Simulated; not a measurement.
Ni III, 26 electrons, occupied as [Ne] 3s2 3p5 3d9 (not the ground configuration). Method: Dirac Kohn-Sham, XLYP, spin-unpolarised, spherical densities, point nucleus; open shells are shared between the two j in proportion to 2j + 1; computed with a radial shooting solver on a logarithmic mesh with Libxc functionals.

Spin-orbit splittings of the eigenvalues, e(l+1/2) - e(l-1/2), with zeta = 2 splitting/(2l+1) and mean radii in bohr:

shell  occ.  splitting (eV)  zeta (eV)  <r> j=l-1/2  <r> j=l+1/2
2p        6           17.55      11.70       0.2129       0.2161
3p        5           2.223      1.482       0.7699       0.7799
3d        9          0.2500    0.09999       0.9571       0.9628
4p        0          0.1526     0.1017        2.796        2.820

The run behind this needed 0.11 s (wall time) on one thread (processor not recorded).
